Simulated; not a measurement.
The same path of CH6BN + H3N (13 atoms, charge 0, multiplicity 1) was run twice with different band settings. Lost on the way: B1–H2, N10–H13. Made: B1–N10, H2–H13.

Theory: RKS B3LYP/6-31G*.

Relaxed end points:

```xyz
13
Properties=species:S:1:pos:R:3
B -0.024 -0.513 -0.272
H -0.077 -1.073 0.790
C 1.361 -0.182 -0.953
H 1.957 -1.097 -1.080
H 1.281 0.305 -1.933
H 1.959 0.472 -0.303
N -1.245 -0.165 -0.864
H -2.143 -0.385 -0.456
H -1.316 0.292 -1.765
N -0.466 2.594 1.407
H -0.850 1.937 0.727
H 0.440 2.881 1.038
H -0.263 2.041 2.240
```

```xyz
13
Properties=species:S:1:pos:R:3
B -0.102 0.607 -0.642
H -0.156 0.455 3.581
C 1.334 0.082 -1.089
H 1.361 -1.012 -1.186
H 1.611 0.491 -2.071
H 2.128 0.365 -0.388
N -1.273 0.024 -1.201
H -1.234 -0.751 -1.845
H -2.215 0.307 -0.974
N -0.206 1.668 0.304
H -1.076 2.108 0.571
H 0.607 2.145 0.662
H -0.164 0.619 2.855
```

Common settings: spring 5.0 eV/Å²; optimiser quadratic models (default); start path through a guess of the saddle point; force threshold 0.03 eV/Å; iteration limit 60; end points relaxed.

| run | movable images | climbing image |
| --- | --- | --- |
| 1 | 5 | yes |
| 2 | 4 | no |

Task: What does each run give, and how far can it be trusted?

Result: Run 1: converged after 43 iterations, highest image 1.751 eV above the first end. The profile has 2 maxima (images 2, 4) with wells between them (image 3): this band takes more than one step, which may be the mechanism or a detour left from its start path. Neighbouring images differ by up to 2.3 eV, so the band resolves the path poorly. A vibrational analysis at the climbing image gives one clearly imaginary mode, 1592i cm⁻¹: a first-order saddle point.
Run 2: converged after 13 iterations, highest image 0.416 eV above the first end. No image climbed, so the highest image needn't sit at the top of the path. A band with more images between the same ends climbed to 1.75 eV, so this one has probably stepped over the top.
The orbitals stay closed-shell, which can raise the energy where a bond breaks towards radicals; this wasn't checked here.

Wall-clock times: B3LYP/6-31G* relaxation (2 runs, 13 atoms), 28 to 37 s each; B3LYP/6-31G* vibrational analysis, 1.9 min; B3LYP/6-31G* path search (2 runs, 13 atoms), 1.7 to 6.6 min each. They ran on one thread of Intel Xeon 6975P-C (Granite Rapids). Launch command: `dft run input.yaml --threads 1 --pin off --max-ram 2048MiB --backend cpu --events-out ev --progress --plain --runs-dir out`. The times give a sense of scale, and aren't a controlled comparison. The hosts were shared with other jobs. The program was a development build.
